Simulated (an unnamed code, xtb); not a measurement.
Diatomic CrCl, multiplicity 6 (the spin of the measured ground state). No spin–orbit coupling. Cr is treated without relativity. The T1 diagnostic near the minimum is 0.131, so single-reference values are doubtful.

Constants: fifth-degree fit in 1/R to seven points, most abundant isotopes. In def2 and cc sets the state is the lowest found near the PBE0 minimum, followed along R.

Correlated levels freeze the inner cores; with def2 sets outer-core shells near the valence are correlated too. CBS(a, b) extrapolates the correlation energy as X⁻³ and adds the Hartree–Fock energy of set b.

The values were computed with the unnamed code; xtb for the GFN methods.  The GFN methods have no spin term and hold the electronic entropy of 300 K.

D_e counts from each atom's lowest state at the same level, without counterpoise or zero-point energy.

```csv
level,r_e (Å),ω_e (cm⁻¹),ω_e x_e (cm⁻¹),D_e (eV),dipole (D)
GFN1-xTB,2.116,408,1.9,-,-
r2SCAN/def2-TZVPP,2.188,___,1.7,3.87,4.79
BHLYP/def2-TZVPP,2.236,375,1.6,3.68,6.23
wB97X-V/def2-TZVPP,2.215,390,1.5,4.05,5.87
wB97M-V/def2-TZVPP,2.219,387,1.6,3.96,5.78
B2PLYP/def2-TZVPP,2.212,391,1.6,-,-
CCSD/def2-QZVPP,2.202,403,2.1,3.73,-
"CCSD(T)/CBS(def2-TZVPP, def2-QZVPP)",___,___,1.7,-,-
```

Problem. What belongs in the gaps?

Solution. 
- CCSD(T)/CBS(def2-TZVPP, def2-QZVPP), r_e (Å): 2.164
- CCSD(T)/CBS(def2-TZVPP, def2-QZVPP), ω_e (cm⁻¹): 442
- r2SCAN/def2-TZVPP, ω_e (cm⁻¹): 405

Doubts at one or more of the structures used: T1 above 0.05 (CCSD/def2-QZVPP, CCSD(T)/CBS(def2-TZVPP, def2-QZVPP)).
